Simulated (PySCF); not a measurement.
**A PySCF run on GaAt⁺**

State: ²Π (doublet), unpaired electrons π ↑.

An equivalent input (the run itself took its basis sets from the Basis Set Exchange, started from a PBE0 density and held the occupation σ 12α 12β, πx 6α 5β, πy 6α 6β, δx 2α 2β, δy 2α 2β):

```python
from pyscf import gto, dft
mol = gto.M(atom='Ga 0 0 0; At 0 0 3.168', basis={'Ga': 'def2-SVP', 'At': 'def2-SVP'}, ecp={'At': 'def2-SVP'},
            charge=1, spin=1, verbose=4, symmetry='C2v')
mf = dft.UKS(mol, xc='R2SCAN')
mf.grids.atom_grid = (80, 434)
mf.grids.prune = dft.gen_grid.treutler_prune
mf.irrep_nelec = {'A1': (14, 14), 'A2': (2, 2), 'B1': (6, 5), 'B2': (6, 6)}
mf.conv_tol = 1e-9
mf.max_cycle = 60
mf.diis_space = 10
mf.kernel()
```

The log (some set-up lines and the per-cycle HOMO/LUMO lines removed):

```
******** <class 'pyscf.dft.uks_symm.SymAdaptedUKS'> ********
method = SymAdaptedUKS
damping factor = 0
level_shift factor = 0
DIIS = <class 'pyscf.scf.diis.CDIIS'>
diis_start_cycle = 1
diis_space = 10
diis_damp = 0
SCF conv_tol = 1e-09
SCF conv_tol_grad = None
SCF max_cycles = 60
number electrons alpha = 28  beta = 27
Set gradient conv threshold to 3.16228e-05
init E= -2186.9281725848
cycle= 1 E= -2186.92897943865  delta_E= -0.000807  |g|= 0.0202  |ddm|= 0.095
cycle= 2 E= -2186.92890993876  delta_E= 6.95e-05  |g|= 0.024  |ddm|= 0.0623
cycle= 3 E= -2186.92917586301  delta_E= -0.000266  |g|= 0.000544  |ddm|= 0.0329
cycle= 4 E= -2186.92917615785  delta_E= -2.95e-07  |g|= 0.00023  |ddm|= 0.00157
cycle= 5 E= -2186.92917623597  delta_E= -7.81e-08  |g|= 4.98e-05  |ddm|= 0.00072
cycle= 6 E= -2186.92917624424  delta_E= -8.27e-09  |g|= 3.25e-05  |ddm|= 0.000308
cycle= 7 E= -2186.92917624531  delta_E= -1.07e-09  |g|= 1.17e-05  |ddm|= 0.000115
cycle= 8 E= -2186.9291762455  delta_E= -1.97e-10  |g|= 3.02e-06  |ddm|= 4.41e-05
Extra cycle  E= -2186.92917624551  delta_E= -2.27e-12  |g|= 4.22e-06  |ddm|= 1.65e-05
converged SCF energy = -2186.92917624551  <S^2> = 0.75364816  2S+1 = 2.0036448
```

Repeating this along the bond gives Re = 3.123 Å and ωe = 106 cm⁻¹.

A point of this curve took 1.2 CPU seconds beside 0.31 for the integrals, on Arm Neoverse V1 (shared host).

Spin–orbit coupling is left out, which matters for elements this heavy, above all for dissociation energies. The state was picked by a PBE0 search and need not be the measured ground state.
